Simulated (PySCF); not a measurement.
Calculation: PBE-D3(BJ)/def2-TZVP // B3LYP-D3(BJ)/def2-SVP (PySCF). Gas-phase values, no solvent. One relaxed conformer stands for a flexible species; it need not be the lowest. Excitations are Tamm–Dancoff values on a coarser integration grid. The basis has no diffuse functions, so Rydberg states are missing or too high.

Reference species: [B(CH3)3(H2O)] (neutral, multiplicity 1).

```json
{
  "S1 excitation (TDA)": "5.54 eV",
  "HOMO–LUMO gap": "5.51 eV",
  "LUMO": "-0.94 eV",
  "S1 oscillator strength": "0.010"
}
```

Changed species: [B(CH3)3(CH3CN)] (adduct with CH3CN; the reference has adduct with H2O).

Question: What does the change do to the S1 excitation (TDA), HOMO–LUMO gap, LUMO and S1 oscillator strength?

Answer: the S1 excitation (TDA) falls by 1.04 eV, to 4.50 eV; the HOMO–LUMO gap drops by 1.01 eV, to 4.50 eV; the LUMO decreases by 0.49 eV, to -1.43 eV; the S1 oscillator strength is nearly the same.
